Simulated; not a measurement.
The numbers below are computed, except where a source is named.
Initial-state core-level shifts of the bohrium ion Bh3+ when its valence configuration changes from [Rn] 5f14 6d4. Code: a radial shooting solver on a logarithmic mesh with Libxc functionals. Model: Dirac Kohn-Sham, PBEsol, spin-unpolarised, spherical densities, finite nucleus; open shells fill j = l - 1/2 first; Fermi nuclear charge, rms radius 5.97 fm (estimated from 0.836 A^(1/3) + 0.57 fm). Shifts are changes of the shell-averaged eigenvalues in eV (positive: less bound); the change of the density at the nucleus, which sets a Mossbauer isomer shift, is in e/bohr^3, on a base of 2.241e+07.

| valence | 3p | 3d | 4s | 6p | density at nucleus |
|---|---|---|---|---|---|
| 5f14 6d3 7s1 | -2.539 | -2.551 | -2.519 | -2.213 | +1315 |
| 5f12 6d6 | -17.415 | -17.382 | -17.118 | -6.808 | +1049 |
| 5f13.5 6d4 7s0.5 | -5.319 | -5.317 | -5.250 | -2.672 | +902 |
| 5f14 6d2 7s2 | -5.160 | -5.184 | -5.117 | -4.461 | +2728 |
| 5f13 6d4 7p1 | -11.789 | -11.786 | -11.646 | -6.318 | +756 |
| 5f14 6d3.5 7s0.5 | -1.259 | -1.264 | -1.249 | -1.101 | +644 |
| 5f13 6d5 | -8.592 | -8.576 | -8.461 | -3.452 | +514 |
| 5f14 6d3 7p1 | -3.578 | -3.590 | -3.563 | -3.184 | +251 |
| 5f13.5 6d4 7p0.5 | -5.838 | -5.836 | -5.771 | -3.160 | +366 |

Cost: 10 timed runs behind this took 0.19 to 0.23 s of wall time each (median 0.2 s), on one thread (processor not recorded).
